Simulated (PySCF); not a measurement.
# A fit for the ¹⁵N shielding

GIAO PBE0/pcSseg-1 on GFN2-xTB geometries (PySCF, gas phase, non-relativistic):

| SMILES | Hirshfeld charge (e) of N | σ(N) (ppm) |
| --- | --- | --- |
| C[SiH2]OC/C=C/CC#N | -0.232 | -32.8 |
| N#CC/C=C\C[SiH2]CF | -0.229 | -29.8 |
| N#CC/C=C\C[SiH2][SiH3] | -0.235 | -29.2 |
| C[SiH2]C/C(Cl)=C/CC#N | -0.233 | -31.2 |
| C[SiH2]C[SiH2]/C=C\CC#N | -0.227 | -32.5 |
| C[SiH2]CCCCC#N | -0.235 | -32.2 |
| C[SiH2]C/C=C\CC#N | -0.233 | -30.0 |
| C[SiH2]C/C=C/OCC#N | -0.206 | -44.6 |
| C[SiH2][C@@H]1C=C[C@@H]1C#N | -0.220 | -39.0 |

Q: Fit σ(N) as a line in the Hirshfeld charge of N. How well does it hold?

A: σ = -149.0 − 507.2 x, with x in e; correlation -0.94, rms deviation 1.6 ppm, largest 3.1 ppm at `N#CC/C=C\C[SiH2]CF`. A charge says how many electrons sit at the atom, not how easily they circulate, so such a line holds only within like compounds.

Q: A further member, `N#CC/C=C/C[SiH3]`, has x = -0.235. What does the line predict, and what does the calculation give?

A: The line gives -29.8 ppm; the calculation -32.0 ppm, a difference of -2.2 ppm, within the usual scatter of the fit.

Run times: 10 timed runs behind this (PBE0/pcSseg-1 NMR shielding; inputs of 16 to 22 atoms) took 17 to 49 s of wall time each (median 24 s), on one thread of AMD EPYC 9B45 or Arm Neoverse V2. The hosts were shared with other jobs.
